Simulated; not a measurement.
Results of a calculation; reference values are marked as such.
Cn, configuration [Hg] 5f14 6p5.75 6d10 7s2 7p0.25 (fractional occupations, a model configuration).

Code: a radial shooting solver on a logarithmic mesh with Libxc functionals. Model: Dirac Kohn-Sham, LDA (Slater exchange, VWN5 correlation), spin-unpolarised, spherical densities, finite nucleus; open shells fill j = l - 1/2 first; Fermi nuclear charge, rms radius 6.07 fm (estimated from 0.836 A^(1/3) + 0.57 fm).

Energy parts (eV):
part                       energy
total                 -1287990.40
kinetic                1836969.13
electron-nucleus      -3566305.77
Hartree                 459856.21
exchange-correlation    -18509.97

Orbitals (lengths in bohr, moments of r in powers of bohr; r(90%) holds 90 % of the orbital's charge):
| orbital | occ. | eigenvalue (eV) | r(90%) | small-component weight |
|---|---|---|---|---|
| 1s1/2 | 2 | -191200.8 | 0.0188 | 2.06e-01 |
| 2s1/2 | 2 | -38837.98 | 0.0652 | 5.08e-02 |
| 2p1/2 | 2 | -37888.41 | 0.0549 | 5.15e-02 |
| 2p3/2 | 4 | -27059.83 | 0.0728 | 3.88e-02 |
| 3s1/2 | 2 | -10395.98 | 0.159 | 1.78e-02 |
| 3p1/2 | 2 | -9918.877 | 0.151 | 1.80e-02 |
| 3p3/2 | 4 | -7302.679 | 0.184 | 1.42e-02 |
| 3d3/2 | 4 | -6539.496 | 0.163 | 1.41e-02 |
| 3d5/2 | 6 | -6091.933 | 0.171 | 1.33e-02 |
| 4s1/2 | 2 | -2961.325 | 0.329 | 6.95e-03 |
| 4p1/2 | 2 | -2725.731 | 0.327 | 6.89e-03 |
| 4p3/2 | 4 | -1980.822 | 0.387 | 5.43e-03 |
| 4d3/2 | 4 | -1610.261 | 0.383 | 5.20e-03 |
| 4d5/2 | 6 | -1489.883 | 0.399 | 4.90e-03 |
| 4f5/2 | 6 | -1003.146 | 0.381 | 4.55e-03 |
| 4f7/2 | 8 | -967.7435 | 0.388 | 4.43e-03 |
| 5s1/2 | 2 | -764.0500 | 0.639 | 2.64e-03 |
| 5p1/2 | 2 | -658.2456 | 0.654 | 2.54e-03 |
| 5p3/2 | 4 | -444.2844 | 0.774 | 1.94e-03 |
| 5d3/2 | 4 | -289.2934 | 0.833 | 1.70e-03 |
| 5d5/2 | 6 | -259.0252 | 0.871 | 1.58e-03 |
| 5f5/2 | 6 | -76.5689 | 1.06 | 1.14e-03 |
| 5f7/2 | 8 | -70.2337 | 1.09 | 1.10e-03 |
| 6s1/2 | 2 | -136.1218 | 1.31 | 7.79e-04 |
| 6p1/2 | 2 | -98.0220 | 1.41 | 6.85e-04 |
| 6p3/2 | 3.75 | -53.7954 | 1.76 | 4.54e-04 |
| 6d3/2 | 4 | -11.1990 | 2.50 | 2.52e-04 |
| 6d5/2 | 6 | -7.9192 | 2.77 | 2.11e-04 |
| 7s1/2 | 2 | -10.0221 | 3.59 | 1.09e-04 |
| 7p1/2 | 0.25 | -3.2352 | 4.95 | 5.83e-05 |
| 7p3/2 | 0 | -0.8450 | 7.88 | 2.22e-05 |

The highest occupied level is 7p1/2 at -3.235 eV. Summed over all electrons, <r^2> = 79.87 bohr^2, which gives a Langevin (diamagnetic) susceptibility term of -63.3 x 10^-6 cm^3/mol. The electron density at the nucleus is 3.482e+07 e/bohr^3.

Timing: the run behind this took 0.21 s (wall time) on one thread (processor not recorded).
